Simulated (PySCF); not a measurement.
BeF2, charge -1, doublet, geometry from GFN2-xTB (such geometries of metal compounds can be far from the true shape) (a state made from the parent by changing its charge; the spin is typed, not shown lowest); CAMB3LYP/6-31+G*, TDA (PySCF).

A correct input:

Input for PySCF:
```python
from pyscf import gto, scf, dft, tdscf

mol = gto.M(
    atom='''
Be    0.16083742   -0.61394482    0.36901490
F     1.18939795    0.12779708   -0.63035450
F    -1.26088124    0.14506728    0.46634788
''',
    basis='6-31+g*',
    charge=-1,
    spin=1,
    verbose=4,
)

mf = dft.UKS(mol)
mf.xc = 'camb3lyp'
mf.kernel()
td = mf.TDA()
td.nstates = 5
td.kernel()
td.analyze()
```

It converges to -214.53326 Eh.

Edit:
```diff
 mf.xc = 'camb3lyp'
+mf.max_cycle = 2
 mf.kernel()
```

Task: Predict the outcome of the edited job.

Result: The response ran on an unconverged SCF. The run doesn't converge: `WARN: Ground state SCF is not converged`.

Edit:
```diff
 mf.kernel()
-td = mf.TDA()
+td = mf.TDDFT_TDA()
 td.nstates = 5
```

Task: What does the program do after this edit?

Result: The class name is misspelt. The run stops with an error: `AttributeError: 'UKS' object has no attribute 'TDDFT_TDA'`.

Edit:
```diff
 td = mf.TDA()
-td.nstates = 5
+td.nstate = 5
 td.kernel()
```

Task: What does the program do after this edit?

Result: td.nstate is no attribute, so the default of three states ran. The run ends without an error and gives excitation energies of 2.34, 2.71, 2.84 eV, where the correct input gives 2.34, 2.71, 2.84, 3.32, 4.33 eV.
